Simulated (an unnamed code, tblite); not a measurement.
Cost and result up the ladder for cis-Ni(mmp)2 (C₁₀H₂₂NiO₄) (37 atoms). Charge 0, multiplicity 1. Geometry: r2SCAN-D4/def2-SVP.

```xyz
37

Ni   -0.104   -0.057    0.033
O    -1.831    0.162   -0.442
C    -2.030    1.519   -0.686
C    -1.877    2.354    0.599
C    -3.428    1.704   -1.279
C    -0.975    1.931   -1.721
O     0.284    1.414   -1.211
C     1.223    1.111   -2.236
H    -2.556    1.948    1.363
H    -0.849    2.267    0.989
H    -2.106    3.422    0.439
H    -4.173    1.388   -0.533
H    -3.546    1.062   -2.165
H    -3.628    2.752   -1.556
H    -0.862    3.019   -1.883
H    -1.192    1.426   -2.678
H     2.117    0.697   -1.753
H     1.484    2.030   -2.790
H     0.807    0.364   -2.935
O    -0.459   -1.417    1.165
C     0.628   -2.288    1.127
C     0.769   -2.961   -0.250
C     0.441   -3.343    2.220
C     1.869   -1.441    1.439
O     1.774   -0.285    0.562
C     2.401    0.876    1.095
H    -0.184   -3.449   -0.500
H     0.966   -2.202   -1.026
H     1.579   -3.710   -0.274
H    -0.462   -3.929    1.993
H     0.287   -2.850    3.192
H     1.301   -4.029    2.289
H     2.843   -1.933    1.258
H     1.812   -1.087    2.483
H     2.242    1.694    0.381
H     3.482    0.693    1.226
H     1.952    1.148    2.066
```

The unnamed code on 2 threads of AMD EPYC 7R13 on a shared host and a share (18 GiB) of an NVIDIA H100 80GB HBM3; xTB runs through tblite. Times are rough, summed over both states, and most runs start from the orbitals of an earlier one. No level here is sound enough to serve as a yardstick. The other state is a doublet.

The xTB rows come from tblite. Single mean-field runs in def2-TZVP are fitted with def2-universal-jkfit. The order of the spin states hangs on the level: the triplet lies 0.12 eV below the singlet at PBE0-D4/def2-TZVP, but 0.30 eV above it at PBE-D4/def2-TZVP.

Run but left out: BHLYP-D4/def2-TZVP (singlet: restricted singlet, unstable in another Hartree–Fock run and untested here).

Raw xTB energies of ions are shifted by several eV.

```csv
level,functions,wall time,vertical IE (eV),remarks
GFN2-xTB,87,–,11.51,–
GFN1-xTB,109,–,12.79,–
revPBE-D4/def2-TZVP (with forces),611,12 s,6.43,restricted SCF unstable in HF (singlet)
PBE-D4/def2-TZVP (with forces),611,13 s,6.40,restricted SCF unstable in HF (singlet)
PBE0-D4/def2-TZVP,611,17 s,7.02,"restricted SCF unstable in HF (singlet), spin-contaminated (⟨S²⟩ 0.84) (+1 doublet)"
r2SCAN-D4/def2-TZVP,611,18 s,6.48,"restricted SCF unstable in HF (singlet), spin-contaminated (⟨S²⟩ 0.83) (+1 doublet)"
r2SCANh-D4/def2-TZVP,611,25 s,6.71,"restricted SCF unstable in HF (singlet), spin-contaminated (⟨S²⟩ 0.85) (+1 doublet)"
```
